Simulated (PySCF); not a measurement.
Identify the unknown among the candidates.

All candidates are C6H8F3P.

* 13C NMR: chemical shifts (computed TMS as zero) by class: 169.8 (1 C), 140.2 (1 C), 16.3 (1 C), 9.4 (1 C), 5.5 (2 C) ppm [GIAO PBE0/pcSseg-1]
* Rotational structure: rotational constants A, B, C: 1.551, 0.866, 0.625 GHz [GFN2-xTB]
* Dipole: 2.11 D [PBE0/pcSseg-1]
* NMR, other nuclei: isotropic shieldings of nuclei other than C and H, by class: 262 (1 F), 290 (1 F), 379 (1 F), 362 (1 P) ppm [GIAO PBE0/pcSseg-1]
* 1H NMR: chemical shifts (computed TMS as zero) by class: 1.47 (3 H), 0.90 (1 H), 0.76 (2 H), 0.43 (2 H) ppm [GIAO PBE0/pcSseg-1]

The electronic properties come from PySCF, for the isolated species, density fitting. Levels stand in brackets. The structure is a single GFN2-xTB conformer in the gas phase; no vibrational or solvent corrections. NMR classes are plain means over equivalent atoms (diastereotopic ones count apart unless rotation or inversion swaps them), as if these changed places fast.

Problem. Which candidate is it?
A. `CC1=CP1CCC(F)(F)F`
B. `CC(C)P1C=C1C(F)(F)F`
C. `CP(C(F)=C(F)F)C1CC1`
D. `C=CP(CC)C(F)=C(F)F`
E. `FC(F)(F)CP1CC=CC1`

Solution. C. It is `CP(C(F)=C(F)F)C1CC1`. Numbering: `[CH3:1][P:2]([C:3]([F:4])=[C:5]([F:6])[F:7])[CH:8]1[CH2:9][CH2:10]1`. 6 carbons fall into 5 classes; from least to most shielded: =CF2 carbon [C5] (169.8 ppm), vinylic C–F carbon [C3] (140.2 ppm), ring sp3 carbon bound to phosphorus [C8] (16.3 ppm), chain sp3 carbon bound to phosphorus [C1] (9.4 ppm), three-membered-ring carbon [C9/C10] (5.5 ppm, 2 C, up to 2.6 ppm apart in this geometry). Hydrogen classes from least to most shielded: 3 H on an sp3 carbon bound to phosphorus, C1 (1.47 ppm, a mean of values up to 0.5 ppm apart in this geometry), 1 H on an sp3 carbon bound to phosphorus, C8 (0.90 ppm), 2 H on 2 three-membered-ring carbons, C9/C10 (0.76 ppm), 2 H on 2 three-membered-ring carbons, C9/C10 (0.43 ppm). The other shieldings belong to: 262 ppm, vinyl fluorine [F6]; 290 ppm, vinyl fluorine [F7]; 379 ppm, vinyl fluorine [F4]; 362 ppm, phosphine phosphorus [P2]. The optimised geometry has point group C1 and is an asymmetric top.

The others, at the same levels:
- `FC(F)(F)CP1CC=CC1` fails: it has 4 carbon classes against 5; its computed 13C shifts are 137.1 (2 C), 136.2 (1 C), 38.2 (2 C), 37.8 (1 C) ppm, 1H shifts are 6.12 (2 H), 2.64 (4 H), 2.04 (2 H) ppm and rotational constant A is 2.329 GHz (against 1.551 GHz).
- `CC1=CP1CCC(F)(F)F` fails: it has 6 carbon classes against 5; its computed 13C shifts are 147.1 (1 C), 136.1 (1 C), 117.9 (1 C), 33.7 (1 C), 32.4 (1 C), 17.2 (1 C) ppm, 1H shifts are 7.64 (1 H), 2.69 (3 H), 1.80 (2 H), 0.90 (2 H) ppm and rotational constant A is 2.422 GHz (against 1.551 GHz).
- `C=CP(CC)C(F)=C(F)F` fails: it has 6 carbon classes against 5; its computed 13C shifts are 169.2 (1 C), 147.8 (1 C), 143.4 (1 C), 140.1 (1 C), 22.5 (1 C), 10.8 (1 C) ppm, 1H shifts are 6.44 (1 H), 6.43 (1 H), 6.36 (1 H), 1.88 (2 H), 1.15 (3 H) ppm and rotational constant A is 1.644 GHz (against 1.551 GHz).
- `CC(C)P1C=C1C(F)(F)F` fails: its computed 13C shifts are 140.3 (1 C), 133.7 (1 C), 132.1 (1 C), 31.3 (1 C), 18.4 (2 C) ppm, 1H shifts are 8.72 (1 H), 1.22 (1 H), 0.78 (6 H) ppm and rotational constant A is 1.870 GHz (against 1.551 GHz).

Each candidate is one conformer, not necessarily the lowest. Dipoles, sizes and rotational constants follow the conformer. The torsions of the flexible species, by atom-mapped SMILES:
- `[CH3:1][P:2]([C:3]([F:4])=[C:5]([F:6])[F:7])[CH:8]1[CH2:9][CH2:10]1`: C1–P2–C3–F4 5°, C1–P2–C8–C9 -163°
- `[CH3:1][C:2]1=[CH:3][P:4]1[CH2:5][CH2:6][C:7]([F:8])([F:9])[F:10]`: C3–P4–C5–C6 68°, P4–C5–C6–C7 180°, C5–C6–C7–F8 59°
- `[CH2:1]=[CH:2][P:3]([CH2:4][CH3:5])[C:6]([F:7])=[C:8]([F:9])[F:10]`: C1–C2–P3–C4 122°, C2–P3–C4–C5 -75°, C2–P3–C6–F7 -133°
- `[CH3:1][CH:2]([CH3:3])[P:4]1[CH:5]=[C:6]1[C:7]([F:8])([F:9])[F:10]`: C1–C2–P4–C5 -27°, C5–C6–C7–F8 138°

The conformers of `FC(F)(F)CP1CC=CC1` aren't listed.

Cost: 5 timed runs behind this (PBE0/pcSseg-1 NMR shielding; inputs of 18 atoms) took 51 s to 2 min of wall time each (median 98 s), on one thread of Arm Neoverse N1 (where recorded). Some hosts were shared, so the times are rough.
